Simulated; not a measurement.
All-electron atom: Ra in [Xe] 4f14 5d10 6s1.5 6p6 7s2 7p0.5 (fractional occupations, a model configuration). All-electron calculation, Dirac Kohn-Sham, AM05, spin-unpolarised, spherical densities, finite nucleus; open shells fill j = l - 1/2 first; Fermi nuclear charge, rms radius 5.7211 fm. Program: a radial shooting solver on a logarithmic mesh with Libxc functionals.

X-ray form factor f0, the Fourier transform of the density (f0(0) = 88):

sin(theta)/lambda (1/angstrom)  f0 (electrons)
0.05                                    86.045
0.1                                     82.030
0.15                                    77.806
0.2                                     73.643
0.25                                    69.581
0.3                                     65.736
0.4                                     58.900
0.5                                     53.040
0.6                                     47.931
0.8                                     39.646
1                                       33.391
1.25                                    27.309
1.5                                     22.576
2                                       16.643

Run time: the calculation behind this took 0.16 s of wall time on one thread (processor not recorded).
